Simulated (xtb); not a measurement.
xtb input (GFN-FF):

```bash
xtb mol.xyz --gfnff --opt tight --chrg 0 --uhf 0
```
mol.xyz:
```
8

N      1.54381460    -1.22435036     0.27239068
Al    -0.00162364    -0.39591429     0.10825020
N     -1.55367806    -1.18079781     0.38522075
Cl     0.00670852     1.63583450    -0.44726702
H      1.66890943    -2.18950021     0.53108353
H      2.43472258    -0.78149895     0.11550475
H     -2.44085127    -0.71294554     0.29310366
H     -1.68667412    -2.14231875     0.65331488
```

Output:

```
           -------------------------------------------------
          |                Calculation Setup                |
           -------------------------------------------------

          ==================== Thresholds ====================
          CN  :   150.00000
          rep :   500.00000
          disp:  2500.00000
          HB1 :   250.00000
          HB2 :   450.00000

          Pauling EN used:
          Z : 1  EN :  2.20
          Z : 7  EN :  3.04
          Z :13  EN :  1.61
          Z :17  EN :  3.16
          electric field strengths (au): 0.000

           -------------------------------------------------
          |           Force Field Initialization            |
           -------------------------------------------------

          distances ...
          ----------------------------------------
          generating topology and atomic info file ...
          pair mat ...
          computing topology distances matrix with Floyd-Warshall algo ...
          making topology EEQ charges ...
          #fragments for EEQ constrain: 1
          ----------------------------------------
          generating topology and atomic info file ...
          pair mat ...
          computing topology distances matrix with Floyd-Warshall algo ...
          making topology EEQ charges ...
          #fragments for EEQ constrain: 1
          rings ...
          # BATM   24
          # H in HB   4
          doing iterative Hueckel for 3 subsystem(s) ...

  atom   neighbors  erfCN metchar sp-hybrid imet pi  qest     coordinates
    1  N       3    2.79   0.00         2    0    0  -0.323    2.917387   -2.313687    0.514744
    2  Al      3    2.79   0.02         2    1    0   0.244   -0.003068   -0.748170    0.204563
    3  N       3    2.79   0.00         2    0    0  -0.323   -2.936026   -2.231384    0.727962
    4  Cl      1    0.98   0.00         0    0    0  -0.164    0.012677    3.091279   -0.845212
    5  H       1    0.98   0.00         0    0    0   0.142    3.153782   -4.137556    1.003602
    6  H       1    0.98   0.00         0    0    0   0.142    4.600959   -1.476819    0.218272
    7  H       1    0.98   0.00         0    0    0   0.142   -4.612540   -1.347272    0.553886
    8  H       1    0.98   0.00         0    0    0   0.142   -3.187352   -4.048396    1.234586

          #atoms :   8
          #bonds :   7
          #angl  :   9
          #tors  :   10
          #nmol  :   1
          #optfrag :   1
           -------------------------------------------------
          |                   G F N - F F                   |
          |          A general generic force-field          |
          |                  Version 1.0.3                  |
[...]
 single point calculation       ...        0 min,  0.001 sec ( 33.117%)
 optimization log               ...        0 min,  0.000 sec ( 13.768%)
 hessian update                 ...        0 min,  0.000 sec (  1.231%)
 rational function              ...        0 min,  0.000 sec ( 19.114%)

================
 final structure:
================
8
 xtb: 6.7.1
N            1.62311286035729       -1.26305215452626        0.27977285741363
Al          -0.00160284747608       -0.39084506902767        0.10686418138794
N           -1.63328458943440       -1.21726531200238        0.39839123190785
Cl           0.00700100353775        1.70715453153855       -0.46676721916909
H            1.66406700041515       -2.23174129357888        0.54282103414020
H            2.46063096273860       -0.74016407524868        0.10316657800704
H           -2.46641765328849       -0.67088690416981        0.28264052404482
H           -1.68217869684982       -2.18469113298486        0.66471224226761

 Bond Distances (Angstroems)
 ---------------------------
N1-Al2=1.8521        N1-H5=1.0046         N1-H6=1.0030         Al2-N1=1.8521        Al2-N3=1.8521        Al2-Cl4=2.1750
N3-Al2=1.8521        N3-H7=1.0030         N3-H8=1.0046         Cl4-Al2=2.1750       H5-N1=1.0046         H6-N1=1.0030
H7-N3=1.0030         H8-N3=1.0046
 N  H  Rav=1.0038 sigma=0.0008  Rmin=1.0030  Rmax=1.0046     4
 Al N  Rav=1.8521 sigma=0.0000  Rmin=1.8521  Rmax=1.8521     2
 Cl Al Rav=2.1750 sigma=0.0000  Rmin=2.1750  Rmax=2.1750     1

 selected bond angles (degree)
 --------------------
H5-N1-Al2=120.95               H6-N1-Al2=118.07               H6-N1-H5=120.98                N3-Al2-N1=123.23
Cl4-Al2-N1=118.39              Cl4-Al2-N3=118.39              H7-N3-Al2=118.07               H8-N3-Al2=120.95
H8-N3-H7=120.98

 selected dihedral angles (degree)
 ---------------------------------
N3-Al2-N1-H5=  0.00           N3-Al2-N1-H6=180.00           Cl4-Al2-N1-H5=180.00          Cl4-Al2-N1-H6=  0.00
H7-N3-Al2-N1=180.00           H7-N3-Al2-Cl4=  0.00          H8-N3-Al2-N1=  0.00           H8-N3-Al2-Cl4=180.00
           -------------------------------------------------
          |                Final Singlepoint                |
           -------------------------------------------------
         :::::::::::::::::::::::::::::::::::::::::::::::::::::
         ::                     SUMMARY                     ::
         :::::::::::::::::::::::::::::::::::::::::::::::::::::
         :: total energy              -1.014463512258 Eh    ::
         :: gradient norm              0.000211028165 Eh/a0 ::
         ::.................................................::
         :: bond energy               -1.005156311245 Eh    ::
         :: angle energy               0.000071739652 Eh    ::
         :: torsion energy             0.002005300045 Eh    ::
         :: repulsion energy           0.049087410291 Eh    ::
         :: electrostat energy        -0.057583610777 Eh    ::
         :: dispersion energy         -0.002863493531 Eh    ::
         :: HB energy                 -0.000000385278 Eh    ::
         :: XB energy                  0.000000000000 Eh    ::
         :: bonded atm energy         -0.000024161415 Eh    ::
         :: external energy            0.000000000000 Eh    ::
         :: add. restraining           0.000000000000 Eh    ::
         :: total charge              -0.000000000000 e     ::
         :::::::::::::::::::::::::::::::::::::::::::::::::::::

           -------------------------------------------------
          |                Property Printout                |
           -------------------------------------------------

molecular dipole:
                 x           y           z       tot (Debye)
 q only:       -0.003      -0.817       0.223       2.154
           -------------------------------------------------
          |                Geometry Summary                 |
           -------------------------------------------------

      molecular mass/u    :       94.4796455
   center of mass at/Å    :        0.0004064       0.0991030      -0.0270966
  moments of inertia/u·Å² :        0.9228233E+02   0.1724312E+03   0.2647135E+03
rotational constants/cm⁻¹ :        0.1826745E+00   0.9776441E-01   0.6368255E-01

 * 7 selected distances

     #   Z          #   Z                                           value/Å
     1   7 N        2  13 Al                                      1.8521189
     2  13 Al       3   7 N                                       1.8521189
     2  13 Al       4  17 Cl                                      2.1750242 (max)
     1   7 N        5   1 H                                       1.0046046
     1   7 N        6   1 H                                       1.0030147
     3   7 N        7   1 H                                       1.0030147 (min)
     3   7 N        8   1 H                                       1.0046046

 * 3 distinct bonds (by element types)

   Z      Z             #   av. dist./Å        max./Å        min./Å
Note: The following floating-point exceptions are signalling: IEEE_UNDERFLOW_FLAG IEEE_DENORMAL
normal termination of xtb
   1 H    7 N           4     1.0038097     1.0046046     1.0030147
   7 N   13 Al          2     1.8521189     1.8521189     1.8521189
  13 Al  17 Cl          1     2.1750242     2.1750242     2.1750242

optimized geometry written to: xtbopt.xyz

           -------------------------------------------------
          | TOTAL ENERGY               -1.014463512258 Eh   |
          | GRADIENT NORM               0.000211028165 Eh/α |
           -------------------------------------------------
########################################################################
[WARNING] Runtime exception occurred
-1- gfnff_setup: Could not read topology file.
########################################################################

------------------------------------------------------------------------
------------------------------------------------------------------------
 total:
 SCF:
 ANC optimizer:
```
